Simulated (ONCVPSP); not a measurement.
## Logarithmic derivatives: curium, ONCV

- Element: Cm (Z = 96)
- Generator: ONCVPSP 4.0.1
- Type: optimised norm-conserving Vanderbilt (ONCV)
- Functional: PBE
- Relativity: scalar-relativistic
- Frozen core: [Xe] 4f14 5d10
- Valence charge: 18
- Reference configuration: 5f7 6s2 6p6 6d1 7s2
- Partial waves: 6s+7s: rc 2.35 bohr, ncon 4, nbas 7, qcut 5.9 1/bohr, 2 projectors; 6p: rc 2.45 bohr, ncon 4, nbas 9, qcut 6.1 1/bohr, 2 projectors, debl 2.1 Ha; 6d: rc 3.05 bohr, ncon 3, nbas 8, qcut 6.2 1/bohr, 2 projectors, debl 2.8 Ha; 5f: rc 1.75 bohr, ncon 3, nbas 8, qcut 9 1/bohr, 2 projectors, debl 3.4 Ha
- Local potential: polynomial inside 1.55 bohr (lpopt 5, dvloc0 0 Ha)
- Core correction: none

The phase is arctan(r·R′/R) of the radial function R(r), unwrapped; energies in Ha, scanned from -4 to 5 Ha. A pole is an energy at which the radial function vanishes at the test radius. The pseudo phase is shifted by a multiple of π to meet the all-electron one at the reference energy, and phase errors are pseudo minus all-electron; the curves can meet again beyond the range given. Levels narrower than the energy grid can be missing from the lists of poles.

```json
{"channel": "s", "radius (bohr)": "2.39", "reference energy (Ha)": "-0.17", "poles, all-electron": "-1.93, 2.86", "poles, pseudo": "-1.93, 1.27, 2.90", "unbroken range about the reference energy with phases within 0.05 rad": "below 1.2", "phase error 1 Ha above the reference energy (rad)": "-0.006"}
{"channel": "p", "radius (bohr)": "2.49", "reference energy (Ha)": "-0.95", "poles, all-electron": "-0.65, 3.77", "poles, pseudo": "-0.65, 3.61", "unbroken range about the reference energy with phases within 0.05 rad": "below 4.2", "phase error 1 Ha above the reference energy (rad)": "-0.000"}
{"channel": "d", "radius (bohr)": "3.10", "reference energy (Ha)": "-0.07", "poles, all-electron": "0.32, 2.99", "poles, pseudo": "0.32, 2.99", "unbroken range about the reference energy with phases within 0.05 rad": "below 4.3", "phase error 1 Ha above the reference energy (rad)": "-0.003"}
{"channel": "f", "radius (bohr)": "1.78", "reference energy (Ha)": "-0.25", "poles, all-electron": "0.23", "poles, pseudo": "0.23", "unbroken range about the reference energy with phases within 0.05 rad": "the whole range", "phase error 1 Ha above the reference energy (rad)": "+0.001"}
```

Note: no bound ghost flagged; GHOST(+) flagged for s at 35.1 eV, p at 120.7 eV.

Phases in the d channel:

```csv
E (Ha),all-electron,pseudo
-3.98,1.440,1.440
-3.74,1.435,1.435
-3.50,1.430,1.430
-3.26,1.424,1.424
-3.02,1.417,1.417
-2.78,1.409,1.409
-2.54,1.400,1.400
-2.30,1.389,1.389
-2.06,1.375,1.375
-1.82,1.359,1.359
-1.58,1.338,1.338
-1.34,1.309,1.309
-1.10,1.267,1.267
-0.86,1.198,1.198
-0.62,1.059,1.058
-0.38,0.631,0.631
-0.14,-0.773,-0.773
0.10,-1.388,-1.388
0.34,-1.583,-1.583
0.58,-1.710,-1.710
0.82,-1.855,-1.857
1.06,-2.150,-2.155
1.30,-3.134,-3.150
1.54,-4.131,-4.136
1.78,-4.417,-4.418
2.02,-4.535,-4.535
2.26,-4.602,-4.602
2.50,-4.647,-4.647
2.74,-4.681,-4.681
2.98,-4.711,-4.711
3.22,-4.739,-4.739
3.46,-4.768,-4.769
3.70,-4.802,-4.805
3.94,-4.848,-4.855
4.18,-4.921,-4.941
4.42,-5.075,-5.162
4.66,-5.614,-6.287
4.90,-7.059,-7.422
```

Cost: the ONCVPSP run behind this took 7.3 s on one thread (processor not recorded).
